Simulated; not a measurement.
Ds, 110 electrons, occupied as [Rn] 5f14 6d9 7s1 (a chosen configuration; the ground configuration is not known).

All-electron calculation, Dirac Kohn-Sham, PBEsol, spin-unpolarised, spherical densities, point nucleus; open shells fill j = l - 1/2 first. Program: a radial shooting solver on a logarithmic mesh with Libxc functionals.

Energy parts (eV):
total: -1229526.56
kinetic: 1756606.89
electron-nucleus: -3408753.49
Hartree: 440842.98
exchange-correlation: -18222.95

Orbitals (lengths in bohr, moments of r in powers of bohr; <r^-3> diverges for s and p1/2):
[
 {"orbital": "1s1/2", "occ.": "2", "eigenvalue (eV)": "-183430.9", "<1/r>": "182.7", "<r>": "0.01008", "<r^-3>": "-", "<r^4>": "6.856e-08", "small-component weight": "1.99e-01"},
 {"orbital": "2s1/2", "occ.": "2", "eigenvalue (eV)": "-36939.86", "<1/r>": "48.49", "<r>": "0.04146", "<r^-3>": "-", "<r^4>": "8.348e-06", "small-component weight": "4.89e-02"},
 {"orbital": "2p1/2", "occ.": "2", "eigenvalue (eV)": "-35754.53", "<1/r>": "48.09", "<r>": "0.03248", "<r^-3>": "-", "<r^4>": "4.463e-06", "small-component weight": "4.90e-02"},
 {"orbital": "2p3/2", "occ.": "4", "eigenvalue (eV)": "-25926.47", "<1/r>": "28.13", "<r>": "0.04557", "<r^-3>": "69040", "<r^4>": "0.00001275", "small-component weight": "3.74e-02"},
 {"orbital": "3s1/2", "occ.": "2", "eigenvalue (eV)": "-9831.301", "<1/r>": "16.95", "<r>": "0.1098", "<r^-3>": "-", "<r^4>": "0.0003014", "small-component weight": "1.71e-02"},
 {"orbital": "3p1/2", "occ.": "2", "eigenvalue (eV)": "-9306.964", "<1/r>": "16.76", "<r>": "0.1020", "<r^-3>": "-", "<r^4>": "0.0002471", "small-component weight": "1.71e-02"},
 {"orbital": "3p3/2", "occ.": "4", "eigenvalue (eV)": "-6939.470", "<1/r>": "11.43", "<r>": "0.1253", "<r^-3>": "18590", "<r^4>": "0.0005264", "small-component weight": "1.36e-02"},
 {"orbital": "3d3/2", "occ.": "4", "eigenvalue (eV)": "-6198.203", "<1/r>": "11.33", "<r>": "0.1069", "<r^-3>": "3365", "<r^4>": "0.0003179", "small-component weight": "1.35e-02"},
 {"orbital": "3d5/2", "occ.": "6", "eigenvalue (eV)": "-5786.680", "<1/r>": "10.53", "<r>": "0.1133", "<r^-3>": "2276", "<r^4>": "0.0003856", "small-component weight": "1.28e-02"},
 {"orbital": "4s1/2", "occ.": "2", "eigenvalue (eV)": "-2770.695", "<1/r>": "7.186", "<r>": "0.2359", "<r^-3>": "-", "<r^4>": "0.005702", "small-component weight": "6.62e-03"},
 {"orbital": "4p1/2", "occ.": "2", "eigenvalue (eV)": "-2525.846", "<1/r>": "7.038", "<r>": "0.2322", "<r^-3>": "-", "<r^4>": "0.005573", "small-component weight": "6.50e-03"},
 {"orbital": "4p3/2", "occ.": "4", "eigenvalue (eV)": "-1856.440", "<1/r>": "5.227", "<r>": "0.2751", "<r^-3>": "5399", "<r^4>": "0.01071", "small-component weight": "5.17e-03"},
 {"orbital": "4d3/2", "occ.": "4", "eigenvalue (eV)": "-1498.241", "<1/r>": "5.060", "<r>": "0.2667", "<r^-3>": "952.9", "<r^4>": "0.01021", "small-component weight": "4.94e-03"},
 {"orbital": "4d5/2", "occ.": "6", "eigenvalue (eV)": "-1388.700", "<1/r>": "4.772", "<r>": "0.2782", "<r^-3>": "621.4", "<r^4>": "0.01197", "small-component weight": "4.66e-03"},
 {"orbital": "4f5/2", "occ.": "6", "eigenvalue (eV)": "-917.8704", "<1/r>": "4.556", "<r>": "0.2578", "<r^-3>": "168.0", "<r^4>": "0.009969", "small-component weight": "4.31e-03"},
 {"orbital": "4f7/2", "occ.": "8", "eigenvalue (eV)": "-885.8987", "<1/r>": "4.448", "<r>": "0.2631", "<r^-3>": "152.7", "<r^4>": "0.01073", "small-component weight": "4.20e-03"},
 {"orbital": "5s1/2", "occ.": "2", "eigenvalue (eV)": "-699.5755", "<1/r>": "3.301", "<r>": "0.4689", "<r^-3>": "-", "<r^4>": "0.08421", "small-component weight": "2.47e-03"},
 {"orbital": "5p1/2", "occ.": "2", "eigenvalue (eV)": "-593.5281", "<1/r>": "3.173", "<r>": "0.4786", "<r^-3>": "-", "<r^4>": "0.09365", "small-component weight": "2.35e-03"},
 {"orbital": "5p3/2", "occ.": "4", "eigenvalue (eV)": "-404.7177", "<1/r>": "2.471", "<r>": "0.5642", "<r^-3>": "1514", "<r^4>": "0.1801", "small-component weight": "1.81e-03"},
 {"orbital": "5d3/2", "occ.": "4", "eigenvalue (eV)": "-256.7997", "<1/r>": "2.265", "<r>": "0.5998", "<r^-3>": "239.2", "<r^4>": "0.2446", "small-component weight": "1.57e-03"},
 {"orbital": "5d5/2", "occ.": "6", "eigenvalue (eV)": "-229.9736", "<1/r>": "2.145", "<r>": "0.6260", "<r^-3>": "152.5", "<r^4>": "0.2904", "small-component weight": "1.46e-03"},
 {"orbital": "6s1/2", "occ.": "2", "eigenvalue (eV)": "-118.2696", "<1/r>": "1.440", "<r>": "0.9741", "<r^-3>": "-", "<r^4>": "1.580", "small-component weight": "7.04e-04"},
 {"orbital": "6p1/2", "occ.": "2", "eigenvalue (eV)": "-81.9257", "<1/r>": "1.315", "<r>": "1.051", "<r^-3>": "-", "<r^4>": "2.219", "small-component weight": "6.03e-04"},
 {"orbital": "5f5/2", "occ.": "6", "eigenvalue (eV)": "-57.5690", "<1/r>": "1.750", "<r>": "0.7454", "<r^-3>": "29.21", "<r^4>": "0.7267", "small-component weight": "1.02e-03"},
 {"orbital": "5f7/2", "occ.": "8", "eigenvalue (eV)": "-52.2160", "<1/r>": "1.703", "<r>": "0.7642", "<r^-3>": "25.98", "<r^4>": "0.8103", "small-component weight": "9.81e-04"},
 {"orbital": "6p3/2", "occ.": "4", "eigenvalue (eV)": "-45.1608", "<1/r>": "1.009", "<r>": "1.300", "<r^-3>": "271.4", "<r^4>": "5.354", "small-component weight": "3.97e-04"},
 {"orbital": "7s1/2", "occ.": "1", "eigenvalue (eV)": "-8.1608", "<1/r>": "0.4863", "<r>": "2.634", "<r^-3>": "-", "<r^4>": "99.95", "small-component weight": "9.03e-05"},
 {"orbital": "6d3/2", "occ.": "4", "eigenvalue (eV)": "-7.2171", "<1/r>": "0.7106", "<r>": "1.842", "<r^-3>": "22.95", "<r^4>": "30.37", "small-component weight": "1.98e-04"},
 {"orbital": "6d5/2", "occ.": "5", "eigenvalue (eV)": "-4.8170", "<1/r>": "0.6442", "<r>": "2.034", "<r^-3>": "12.86", "<r^4>": "49.59", "small-component weight": "1.63e-04"},
 {"orbital": "7p1/2", "occ.": "0", "eigenvalue (eV)": "-2.2873", "<1/r>": "0.3539", "<r>": "3.624", "<r^-3>": "-", "<r^4>": "453.5", "small-component weight": "4.46e-05"}
]

The highest occupied level is 6d5/2 at -4.817 eV. The density falls to 0.001 e/bohr^3 at r = 4.44 bohr. Summed over all electrons, <r^2> = 79.81 bohr^2, which gives a Langevin (diamagnetic) susceptibility term of -63.2 x 10^-6 cm^3/mol.

The run behind this took 0.29 s of wall time on one thread (processor not recorded).
